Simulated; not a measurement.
Reactions of `[CH3][AlH][SiH2][AlH2]`.

Program: an electronic-structure code. Geometries: PBE0-D4/def2-TZVP. ΔE: electronic, gas phase. CCSD(T)/CBS adds triple-zeta CCSD(T) − MP2 to the extrapolated MP2 energy (def2 sets, frozen cores). This one scheme is used for every species. Double bonds are as drawn, so ΔE can hold a change between cis and trans. DFT in def2-TZVPP. B3LYP here is the variant with VWN-RPA as its local correlation; programs differ in this. For Br, Ge outer-core shells are correlated without core-valence functions, which leaves a few kJ/mol of doubt a bond. Scalar relativity is left out up to krypton. One conformer a species, not always the lowest. Close contacts that the SMILES don't draw, and that count in the energies: Br···Al 2.67 Å in `[CH3][AlH][SiH2]Br`; Al···F 1.96 Å in `[F][AlH][SiH2][SiH2][AlH2]`; Al···S 2.52 Å in `C[SiH](S)[SiH2][AlH2]`.

```csv
reaction,HF/CBS(def2) (kJ/mol),PBE0-D4 (kJ/mol),B3LYP-D4 (kJ/mol),CCSD(T)/CBS(def2) (kJ/mol)
`[CH3][AlH][SiH2][AlH2]` + `N/C=C/CS` → `[CH3][AlH][SiH2]S` + `N/C=C/[CH2][AlH2]`,-85,-96,-93,-95
`[CH3][AlH][SiH2][AlH2]` + `F[SiH2][GeH3]` → `[AlH2][SiH2][GeH3]` + `[CH3][AlH][SiH2]F`,8,13,11,13
`[CH3][AlH][SiH2][AlH2]` + `CNBBr` → `[CH3][AlH][SiH2]Br` + `CN[BH][AlH2]`,50,42,39,39
`[CH3][AlH][SiH2][AlH2]` + `C[SiH2][AlH][F]` → `[F][AlH][SiH2][SiH2][AlH2]` + `[CH3][AlH][CH3]`,-42,-61,-59,-63
`[CH3][AlH][SiH2][AlH2]` + `COCF` → `CO[CH2][AlH][CH3]` + `F[SiH2][AlH2]`,-119,-92,-112,-114
`[CH3][AlH][SiH2][AlH2]` + CH₃OH → `CO[SiH2][AlH2]` + `[CH3][AlH2]`,-81,-34,-56,-51
`[CH3][AlH][SiH2][AlH2]` + `NC(O)=S` → `NC(=S)[O][AlH2]` + `[CH3][AlH][SiH3]`,-110,-70,-93,-89
`[CH3][AlH][SiH2][AlH2]` + H–F → `F[SiH2][AlH2]` + `[CH3][AlH2]`,-132,-70,-95,-86
`[CH3][AlH][SiH2][AlH2]` + `C[SiH](S)O[SiH3]` → `C[SiH](S)[SiH2][AlH2]` + `[CH3][AlH][O][SiH3]`,-49,-82,-75,-76
`[CH3][AlH][SiH2][AlH2]` → `[CH3][Al]([AlH2])[SiH3]`,10,17,17,17
```

Largest T1 diagnostic: 0.017, for `NC(=S)[O][AlH2]`.

Wall-clock times of runs on species here (2 to 14 atoms): PBE0-D4/def2-TZVPP single point (27 runs), 0.15 to 6.5 s each; B3LYP-D4/def2-TZVPP single point (27 runs), 0.25 to 10 s each; PBE0-D4/def2-TZVP relaxation (27 runs), 0.76 s to 6.5 min each; CCSD(T)/def2-TZVPP single point (27 runs), 0.25 s to 14 min each; PBE0-D4/def2-TZVP vibrational analysis (20 runs), 1.2 s to 4.5 min each. They ran on 2 to 4 threads of various Arm Neoverse processors (where recorded). Some hosts were shared, and the program was a development build.
